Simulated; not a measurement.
All-electron atom: P V in [Ne] 3s1.

All-electron calculation, non-relativistic Kohn-Sham, LDA (Slater exchange, Perdew-Wang correlation), spin-polarised, spherical densities, point nucleus; open shells are filled with parallel spins first. Program: a radial shooting solver on a logarithmic mesh with Libxc functionals.

Energy parts (hartree):
part                      energy
total                 -335.88417
kinetic                335.22833
electron-nucleus      -777.94262
Hartree                127.24649
exchange-correlation   -20.41638

Orbitals (lengths in bohr, moments of r in powers of bohr; r(max) is where P^2 peaks):
orbital  occ.  eigenvalue (hartree)     <r>   <1/r>   r(max)    <r^2>
1s up       1             -78.21481  0.1043   14.52  0.06823  0.01462
1s down     1             -78.20449  0.1043   14.52  0.06823  0.01462
2s up       1              -8.39286  0.5213   2.809   0.4208   0.3237
2s down     1              -8.37942  0.5206   2.812   0.4209   0.3225
2p up       3              -6.64784  0.4826   2.720   0.3528   0.2918
2p down     3              -6.63421  0.4815   2.723   0.3528   0.2900
3s up       1              -2.18678   1.594  0.8715    1.429    2.890
3s down     0              -2.08184   1.603  0.8696    1.423    2.933

The highest occupied level is 3s up at -59.505 eV. Summed over all electrons, <r^2> = 5.311 bohr^2, which gives a Langevin (diamagnetic) susceptibility term of -4.21 x 10^-6 cm^3/mol. The density falls to 0.001 e/bohr^3 at r = 2.75 bohr. For comparison, the ionisation energy in NIST's Atomic Spectra Database is 65.025 eV (measured). In exact Kohn-Sham theory the highest level is minus the ionisation energy, but local and semilocal functionals leave it too shallow, through self-interaction and a potential that decays too fast; potentials with the right tail come closer. The electron density at the nucleus is 2172 e/bohr^3.

Time and hardware: the run behind this took 0.12 s of wall time on one thread of Intel Xeon Platinum 8259CL. The host was shared with other jobs.
